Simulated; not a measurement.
Problem. These are the eigenvalues of the occupied orbitals of an atom or ion with whole-number occupations (eV). Method: Dirac Kohn-Sham, relativistic LDA (MacDonald-Vosko exchange, VWN5 correlation), spin-unpolarised, spherical densities, finite nucleus; Fermi nuclear charge, rms radius of each element as measured or else 0.836 A^(1/3) + 0.57 fm; computed with a radial shooting solver on a logarithmic mesh with Libxc functionals.

| orbital | eigenvalue |
|---|---|
| 1s1/2 | -132849.2 |
| 2s1/2 | -27132.84 |
| 2p1/2 | -26325.31 |
| 2p3/2 | -21411.20 |
| 3s1/2 | -8581.014 |
| 3p1/2 | -8210.088 |
| 3p3/2 | -7045.509 |
| 3d3/2 | -6464.325 |
| 3d5/2 | -6233.279 |
| 4s1/2 | -3666.799 |
| 4p1/2 | -3497.499 |
| 4p3/2 | -3138.794 |
| 4d3/2 | -2874.991 |
| 4d5/2 | -2805.153 |
| 4f5/2 | -2480.851 |

Which element is it, and in what charge state? The configuration may be excited. Open shells, if any, fill j = l - 1/2 first.

Solution. Z = 97, berkelium, charge +48: Bk48+ in [Kr] 4d10 4f3. The list shows which subshells hold electrons but not how many an open one holds; the 1s level, -4882.1 hartree, gives Z - s = 98.8 by -(Z - s)^2/2, which with screening and relativity narrows Z to a few neighbours, and the depths of the outer levels then fix element, charge and occupations together.

The calculation behind this took 0.11 s on one thread (processor not recorded).
